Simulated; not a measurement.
Reactions of C$_{2}$H$_{5}$BOSe (`CB(O)C=[Se]`).

Isolated molecules relaxed with PBE0-D4/def2-TZVP; ΔE leaves out vibrations. CCSD(T)/CBS adds triple-zeta CCSD(T) − MP2 to the extrapolated MP2 energy (def2 sets, frozen cores). This one scheme is used for every species. Functionals use def2-TZVPP. For Ge, Se outer-core shells are correlated without core-valence functions, which leaves a few kJ/mol of doubt a bond. Scalar relativity is left out up to krypton. One conformer a species, not always the lowest.

```json
{"reaction": "`CB(O)C=[Se]` + H–F → `CB(O)F` + `C=[Se]`", "CCSD(T)/CBS(def2) (eV)": "-1.22"}
{"reaction": "`CB(O)C=[Se]` + H₂ → `C=[Se]` + `CBO`", "CCSD(T)/CBS(def2) (eV)": "0.13"}
{"reaction": "`CB(O)C=[Se]` + `[CH3][GeH3]` → `[CH3][GeH2][CH]=[Se]` + `CBO`", "CCSD(T)/CBS(def2) (eV)": "?"}
{"reaction": "`CB(O)C=[Se]` + SiH₄ → `CB(O)[SiH3]` + `C=[Se]`", "CCSD(T)/CBS(def2) (eV)": "0.59"}
{"reaction": "`CB(O)C=[Se]` + `OCS` → `CB(O)SCO` + `C=[Se]`", "CCSD(T)/CBS(def2) (eV)": "-0.50"}
{"reaction": "`CB(O)C=[Se]` + CH₃OH → `COB(C)O` + `C=[Se]`", "CCSD(T)/CBS(def2) (eV)": "?"}
```

Question: Fill in the missing values. (Best estimate.)

Answer: The calculation gave: `CB(O)C=[Se]` + `[CH3][GeH3]` → `[CH3][GeH2][CH]=[Se]` + `CBO`: +0.34 eV; `CB(O)C=[Se]` + CH₃OH → `COB(C)O` + `C=[Se]`: -1.07 eV.

Largest T1 diagnostic: 0.015, for `C=[Se]`.

Wall-clock times of runs on species here (2 to 13 atoms): PBE0-D4/def2-TZVPP single point (14 runs), 0.05 to 6 s each on 2 to 4 threads, plus one NVIDIA H100 GPU for one of the runs; PBE0-D4/def2-TZVP vibrational analysis (11 runs), 0.15 s to 3.1 min each on 2 to 4 threads. They ran on various AMD EPYC, Arm Neoverse and Intel Xeon processors (where recorded). Some hosts and some GPUs were shared, and the program was a development build.
